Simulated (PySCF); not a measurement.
Method used: core-valence-separated Tamm–Dancoff BHandHLYP/aug-pcX-1 (pcseg-1 on H, def2-SVPD on Si) in PySCF, non-relativistic, gas phase, PBE0-D3(BJ)/def2-SVP geometry. No empirical shift is added; at this level the pattern usually sits a few eV under experiment.

Main lines of an unknown, eV (oscillator strength): C K: 285.2 (0.010), 285.9 (0.026), 286.0 (0.026), 286.3 (0.018), 286.5 (0.003); N K: 398.9 (0.008), 399.3 (0.016), 399.9 (0.031), 400.1 (0.014), 400.3 (0.023). Listed: the first five lines at most of each edge with a tenth or more of its strongest line's intensity; roots within 0.03 eV on the same or equivalent atoms are summed. Only the lowest roots were sought, and the top ones are left out.

Question: Which candidate gives them?
A. `C([SiH](N)N)C`
B. `CCN[SiH2]N`

Answer: B. 

- `CCN[SiH2]N`: C K: 285.2 (0.010), 285.9 (0.026), 286.0 (0.026), 286.3 (0.018), 286.5 (0.003); N K: 398.9 (0.008), 399.3 (0.016), 399.9 (0.031), 400.1 (0.014), 400.3 (0.023). First C line listed at 285.2 eV, hole on the methyl carbon; first N line listed at 398.9 eV, hole on the silicon-bound nitrogen.
- `CC[SiH](N)N`: C K: 285.0 (0.013), 285.3 (0.006), 285.6 (0.025), 285.9 (0.004), 286.1 (0.025); N K: 398.9 (0.017), 399.8 (0.030), 399.9 (0.031), 400.3 (0.016), 400.3 (0.018). First C line listed at 285.0 eV, hole on the sp3 carbon bound to silicon; first N line listed at 398.9 eV, hole on the silicon-bound nitrogen.

One conformer each; other structures than these candidates weren't tested.

Conformer computed: `[CH3:1][CH2:2][NH:3][SiH2:4][NH2:5]`: C1–C2–N3–Si4 -92°, C2–N3–Si4–N5 -151°, H–N5–Si4–N3 -151°, H–N5–Si4–N3 61°.

Of two timed runs behind this (inputs of 15 atoms), the shorter took 22 s of wall time and the longer 39 s, on one thread of Arm Neoverse N1 (where recorded). Some hosts were shared with other jobs, which can slow a run.
